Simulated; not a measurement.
# Worked example: GeH2(CH3)F + C2HF2Sn → GeH2(CH3) + C2HF3Sn

Species: GeH2(CH3)F, singlet; C2HF2Sn `C#[C][Sn]([F])[F]`, doublet; GeH2(CH3), doublet; C2HF3Sn `C#[C][Sn]([F])([F])[F]`, singlet. A radical takes F: the energy is the difference in strength between the Ge–F bond broken and the Sn–F bond made.

Shapes, held fixed at every level: PBE0-D4/def2-TZVP. Programs: an electronic-structure code. The zero-point and thermal change to 298 K, harmonic and unscaled (PBE0-D4/def2-TZVP), is -2.8 kJ/mol.

At CCSD(T)/def2-TZVPP; 1 Eh = 2625.50 kJ/mol:

| species | energy (Eh) |
| --- | --- |
| GeH2(CH3)F | -2216.425991 |
| C2HF2Sn | -489.777132 |
| GeH2(CH3) | -2116.594407 |
| C2HF3Sn | -589.582666 |

Task: Work out ΔH(298 K) of the reaction at this level.

Result: 
1. Products less reactants: (-2116.594407) + (-589.582666) − [(-2216.425991) + (-489.777132)] = 0.026050 Eh = +68.4 kJ/mol.
2. With the thermal change: +68.4 + (-2.8) = +65.6 kJ/mol.

Other levels give +63.1 (CCSD/def2-SVP) to +82.8 kJ/mol (SPW92/def2-TZVPP). No measured value is set beside it here. Open shells run unrestricted unless RO is named. For atoms past krypton def2 sets carry core potentials with scalar relativity. Relativity is left out for Ge unless named. Correlated rows may include outer-core shells of Ge, Sn, which these sets cover unevenly.

Cost: 24 timed runs behind this (inputs of 6 to 8 atoms) needed 0.9 s to 6 min of wall time each (median 4.9 s), on 2 to 4 threads of Arm Neoverse V1 or Intel Xeon at 2.8 GHz (where recorded). Some hosts were shared, so the times are rough. The program was a development build.
